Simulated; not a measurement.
## Strength of the Si–Ge bond: GeSi3H10 → SiH2(SiH2)(SiH3) + GeH3

Species: GeSi3H10 `[SiH3][SiH2][SiH2][GeH3]`, singlet; SiH2(SiH2)(SiH3), doublet; GeH3 `[GeH3]`, doublet. 

Shapes, held fixed at every level: PBE0-D4/def2-TZVP. Flexible molecules stand in one conformer, not always the lowest. Programs: an electronic-structure code. The zero-point and thermal change to 298 K, harmonic and unscaled (PBE0-D4/def2-TZVP), is -10.9 kJ/mol.

```tsv
level	kind	ΔH(298 K) (kJ/mol)	less CCSD(T)/def2-TZVPP	core time (sum over the molecules)
HF/def2-SVP	Hartree–Fock	+207.1	-91.9	–
HF/def2-TZVPP	Hartree–Fock	+205.5	-93.5	–
B3LYP-D4/def2-TZVPP	global hybrid	+289.3	-9.7	68 s
BHLYP-D4/def2-TZVPP	global hybrid	+291.3	-7.7	50 s
B2PLYP/def2-TZVPP	double hybrid	+287.1	-11.9	72 s
CCSD(T)/def2-SVP	coupled cluster or CI	+281.5	-17.5	71 s
CCSD(T)/def2-TZVPP	coupled cluster or CI	+299.0	0.0	42 min
```

The highest level, CCSD(T)/def2-TZVPP, gives ΔH(298 K) = +299.0 kJ/mol; the levels span +205.5 to +299.0. The column of differences is taken from that level and isn't an error. Hartree–Fock misses the correlation of the pair that is broken and comes out low. No measured value is set beside it here. Open shells run unrestricted. Relativity is left out for Ge. Outer-core shells of Ge are correlated, in sets that cover them unevenly. CCSD(T)/def2-TZVPP lies outside the range of all other levels here, so it shouldn't be taken on trust. Core time is wall time times threads, on shared x86 and Arm servers, and rough.

Run times: 18 timed runs behind this (inputs of 4 to 14 atoms) took 0.75 s to 4.2 min of wall time each (median 5.2 s), on 2 to 8 threads of Arm Neoverse V1 (where recorded). Of these: CCSD(T)/def2-SVP single point (3 runs), 0.75 to 7 s each; CCSD(T)/def2-TZVPP single point (3 runs), 2.8 s to 4.2 min each. The times give a sense of scale, and aren't a controlled comparison. Some hosts were shared, so the times are rough. The program was a development build.
